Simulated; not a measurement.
Valence configurations of U2+ (all share [Rn]). Calculated with a radial shooting solver on a logarithmic mesh with Libxc functionals: Dirac Kohn-Sham, PBE, spin-unpolarised, spherical densities, finite nucleus; open shells are shared between the two j in proportion to 2j + 1; Fermi nuclear charge, rms radius 5.8571 fm. Energies are relative to 5f4; eigenvalues in eV.

valence,E (eV),e(5f5/2),e(5f7/2),e(6d3/2),e(6d5/2),e(7p1/2)
5f4,0.000,-13.695,-12.922,-,-,-
5f3 7s1,0.513,-18.177,-17.316,-,-,-
5f3 6d1,1.103,-16.667,-15.817,-14.570,-13.888,-
5f3.5 7p0.5,2.189,-16.449,-15.629,-,-,-11.508
5f3.5 7s0.5,-0.111,-15.840,-15.023,-,-,-
5f1.5 7s0.5 7p2,18.799,-28.435,-27.434,-,-,-14.728
5f2 7p2,14.996,-25.701,-24.743,-,-,-14.186
5f3 7p1,5.353,-19.395,-18.529,-,-,-12.439

NIST lists [Rn] 5f4 as the ground configuration; this level of theory puts 5f3.5 7s0.5 lower, by 0.111 eV. The energies are those of spherical spin-averaged densities, not of single terms.

Run times: 8 timed runs behind this took 0.26 to 0.28 s of wall time each (median 0.27 s), on one thread (processor not recorded).
